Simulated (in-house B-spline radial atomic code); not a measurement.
Radial electron density of neutral lawrencium, [Rn] 5f14 7s2 (7p1/2)1. Level of theory: Dirac-Hartree-Fock, average of the jj configuration, Fermi nucleus of rms radius 5.94651 fm; calculated with a B-spline radial code for spherical atoms.

Columns: r (bohr), 4πr²n(r) (electrons per bohr), bar.

```
0.000194     5.06 #
0.000247    7.205 ##
0.000315    10.13 ##
  0.0004    13.98 ###
0.000509    19.14 ####
0.000648    25.93 ######
0.000825    34.74 #######
 0.00105    45.94 ##########
 0.00134    60.03 #############
  0.0017     76.6 ################
 0.00216    95.83 #####################
 0.00275      117 #########################
 0.00351    138.3 ##############################
 0.00446    156.5 ##################################
 0.00568    168.9 ####################################
 0.00723    172.3 #####################################
  0.0092    166.4 ####################################
  0.0117    155.2 #################################
  0.0149    147.9 ################################
   0.019    154.6 #################################
  0.0241    176.4 ######################################
  0.0307    199.9 ###########################################
  0.0391    202.5 ############################################
  0.0497    181.4 #######################################
  0.0633    167.4 ####################################
  0.0806    186.6 ########################################
   0.103    204.4 ############################################
   0.131    173.3 #####################################
   0.166    136.6 #############################
   0.211    147.2 ################################
   0.269    149.2 ################################
   0.342    98.62 #####################
   0.436     59.9 #############
   0.555    57.06 ############
   0.706    49.86 ###########
   0.898    33.89 #######
    1.14    21.17 #####
    1.45    11.76 ###
    1.85    5.205 #
    2.36    2.145 
       3    1.241 
    3.82   0.8614 
    4.86   0.4844 
    6.18   0.1931 
    7.87   0.0514 
      10 0.008646 
    12.7 0.0008002 
    16.2 3.124e-05
```

On this grid the curve has 4 maxima, near 0.00723, 0.0391, 0.103, 0.269 bohr.

The 7p1/2 radial function P(r) = rR(r), positive near the nucleus, with its small component Q(r) (sign convention: Q ≈ (P' + κP/r)/2c):

```tsv
r (bohr)	P	Q
0.000194	0.001109	0.002878
0.000315	0.001776	0.004019
0.000509	0.002672	0.005495
0.000825	0.003966	0.00741
0.00134	0.00592	0.009808
0.00216	0.008907	0.01255
0.00351	0.01371	0.01539
0.00568	0.02106	0.01736
0.0092	0.03126	0.01688
0.0149	0.04137	0.01189
0.0241	0.04039	0.001903
0.0391	0.009431	-0.008231
0.0633	-0.04604	-0.007988
0.103	-0.04265	0.003461
0.166	0.06136	0.005535
0.269	0.03246	-0.004097
0.436	-0.1183	-0.001375
0.706	0.05735	0.003315
1.14	0.1842	-8.706e-05
1.85	-0.114	-0.001908
3	-0.4631	-0.001092
4.86	-0.4634	-4.822e-05
7.87	-0.1967	0.0001634
12.7	-0.02762	3.667e-05
```

The run behind this needed 2 s (wall time) on one thread (processor not recorded).
